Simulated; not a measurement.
Kinetic energies: the exact non-interacting value of the Kohn-Sham orbitals and orbital-free approximations, as 100 (|E| - |E exact|)/|E exact|, negative where the magnitude is too small. Species: Ir4+ [Xe] 4f14 5d5; Fr+ [Rn]; Hs+ [Rn] 5f14 6d5 7s2. Method: non-relativistic Kohn-Sham, LDA (Slater exchange, Perdew-Wang correlation), spin-polarised, spherical densities, point nucleus; computed with a radial shooting solver on a logarithmic mesh with Libxc functionals. Every spin shell is full or empty, so the densities are truly spherical. Functionals are evaluated on that one density, not self-consistently.

functional          Ir4+      Fr+      Hs+
exact (hartree)  16792.4  22463.4  37538.0
Thomas-Fermi       -4.70    -4.48    -4.18
von Weizsacker    -64.13   -65.61   -68.03
TF + vW           +31.17   +29.91   +27.79
TF + vW/9          -0.71    -0.66    -0.63
TF + vW/5          +2.48    +2.40    +2.22
LC94               -0.01    +0.04    +0.04
revAPBEK           +0.16    +0.19    +0.17
Perdew 92          -0.71    -0.65    -0.62
Thakkar            -0.79    -0.79    -0.85
Pearson            -0.87    -0.80    -0.75
LKT               +16.12   +15.41   +14.21
PG1               +12.57   +12.00   +11.05
DePristo-Kress     -0.22    -0.19    -0.20

Cost: 3 timed runs behind this took 0.37 to 0.53 s of wall time each, on one thread (processor not recorded).
